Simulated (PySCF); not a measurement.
Molecule: SMILES Fc1cncn1[SiH3], C$_{3}$H$_{5}$FN$_{2}$Si.

Geometry:
```json
{"atom": "F1", "x (Å)": "-0.241", "y (Å)": "1.863", "z (Å)": "0.102"}
{"atom": "C2", "x (Å)": "-0.612", "y (Å)": "0.606", "z (Å)": "-0.054"}
{"atom": "C3", "x (Å)": "-1.840", "y (Å)": "0.023", "z (Å)": "-0.179"}
{"atom": "N4", "x (Å)": "-1.664", "y (Å)": "-1.331", "z (Å)": "-0.320"}
{"atom": "C5", "x (Å)": "-0.379", "y (Å)": "-1.539", "z (Å)": "-0.280"}
{"atom": "N6", "x (Å)": "0.346", "y (Å)": "-0.373", "z (Å)": "-0.115"}
{"atom": "Si7", "x (Å)": "2.115", "y (Å)": "-0.174", "z (Å)": "0.001"}
{"atom": "H8", "x (Å)": "-2.818", "y (Å)": "0.500", "z (Å)": "-0.174"}
{"atom": "H9", "x (Å)": "0.115", "y (Å)": "-2.508", "z (Å)": "-0.364"}
{"atom": "H10", "x (Å)": "2.654", "y (Å)": "-1.552", "z (Å)": "-0.140"}
{"atom": "H11", "x (Å)": "2.463", "y (Å)": "0.411", "z (Å)": "1.323"}
{"atom": "H12", "x (Å)": "2.586", "y (Å)": "0.709", "z (Å)": "-1.099"}
```

Spin–spin couplings on one PBE0-D3(BJ)/def2-SVP geometry, PySCF, gas phase, non-relativistic, equivalent pairs averaged (spin–dipole term only in couplings to heteroatoms); isotopes ¹⁹F, ¹³C, ²⁹Si, ¹H, ¹⁵N; basis pcJ-1.

Problem. How do the couplings (Hz) change with the functional? Times are CPU seconds on shared hosts with different chips, so compare them loosely.

Solution. 
```
functional  functions  ¹J(F1,C2)  ¹J(Si7,H10)  ¹J(C5,H9)  ¹J(C3,H8)  ¹J(C2,C3)  ¹J(C2,N6)  ¹J(C3,N4)  core-s
       LDA        243     -354.7       -198.0      179.1      161.9       72.8      -14.7        8.4      37
       PBE        243     -372.3       -219.4      208.8      190.2       84.4      -17.4        6.9      61
       KT2        243     -388.6       -249.5      228.1      207.7       70.8      -13.3       11.3      65
     B3LYP        243     -336.5       -245.3      225.3      205.5       94.2      -19.5        3.6      62
      PBE0        243     -333.5       -228.5      214.2      195.5       91.6      -19.0        3.9     100
     B97-2        243     -325.2       -239.9      205.6      187.6       89.8      -18.7        3.4     100
 BHandHLYP        243     -291.6       -259.1      239.3      219.0      107.5      -23.2       -1.8     110
 CAM-B3LYP        243     -318.6       -241.6      222.3      202.4       94.1      -19.5        2.6     140
``` Left out for a near triplet instability: HF/pcJ-1.

Hardware used for the timed runs behind this: one thread of Arm Neoverse N1 or Arm Neoverse V2. The machines were shared with other jobs.
